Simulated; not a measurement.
Species: Lv. Configuration: [Rn] 5f14 6d9.5 7s2 7p4.5 (fractional occupations, a model configuration). Calculated with a radial shooting solver on a logarithmic mesh with Libxc functionals: Dirac Kohn-Sham, HCTH/407, spin-unpolarised, spherical densities, point nucleus; open shells are shared between the two j in proportion to 2j + 1.

Unscreened Slater integrals over Kohn-Sham orbitals (hartree). Large and small components are both included.

\begin{tabular}{lr}
integral & value \\ \hline
F0(7p3/2,7p3/2) & 0.27607 \\
F2(7p3/2,7p3/2) & 0.14655 \\
F0(7p3/2,7p1/2) & 0.31818 \\
G2(7p3/2,7p1/2) & 0.13191 \\
F0(7p3/2,7s1/2) & 0.33152 \\
G1(7p3/2,7s1/2) & 0.12520 \\
F0(7p3/2,6d5/2) & 0.34553 \\
F2(7p3/2,6d5/2) & 0.10801 \\
G1(7p3/2,6d5/2) & 0.039642 \\
G3(7p3/2,6d5/2) & 0.033350 \\
F0(7p1/2,7p1/2) & 0.39653 \\
F0(7p1/2,7s1/2) & 0.42730 \\
G1(7p1/2,7s1/2) & 0.28578 \\
F0(7p1/2,6d5/2) & 0.46454 \\
G3(7p1/2,6d5/2) & 0.10748 \\
F0(7s1/2,7s1/2) & 0.46848 \\
F0(7s1/2,6d5/2) & 0.52391 \\
G2(7s1/2,6d5/2) & 0.18690 \\
F0(6d5/2,6d5/2) & 0.62842 \\
F2(6d5/2,6d5/2) & 0.33791 \\
F4(6d5/2,6d5/2) & 0.22903 \\
\end{tabular}

The calculation behind this took 0.37 s of wall time on one thread (processor not recorded).
